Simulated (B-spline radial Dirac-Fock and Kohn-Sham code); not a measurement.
# Magnetic form factor of the 5d shell of Cf²¹⁺

System: californium as Cf²¹⁺ in the configuration [Xe] 4f14 5d9.

The computed values come from an atomic code on a B-spline grid: configuration-average Dirac-Fock orbitals. ⟨j_K⟩ is the integral of the 5d radial density with the spherical Bessel function j_K(4πsr), s = sin θ/λ.

```
s (Å⁻¹)     ⟨j0⟩     ⟨j2⟩    ⟨j4⟩
      0   1.0000   0.0000  0.0000
   0.05   0.9896   0.0042  0.0000
    0.1   0.9588   0.0163  0.0001
   0.15   0.9094   0.0356  0.0005
    0.2   0.8438   0.0606  0.0014
   0.25   0.7653   0.0894  0.0032
    0.3   0.6776   0.1201  0.0063
   0.35   0.5846   0.1506  0.0110
    0.4   0.4903   0.1790  0.0173
   0.45   0.3982   0.2035  0.0254
    0.5   0.3114   0.2228  0.0352
    0.6   0.1631   0.2427  0.0587
    0.7   0.0570   0.2369  0.0842
    0.8  -0.0058   0.2096  0.1076
    0.9  -0.0319   0.1685  0.1248
      1  -0.0318   0.1222  0.1334
    1.1  -0.0164   0.0782  0.1327
    1.2   0.0047   0.0416  0.1236
    1.4   0.0403  -0.0019  0.0891
    1.6   0.0524  -0.0106  0.0493
```

Radial moments of the shell: ⟨r²⟩ = 0.5683, ⟨r⁴⟩ = 0.4550, ⟨r⁶⟩ = 0.4739 in powers of bohr.
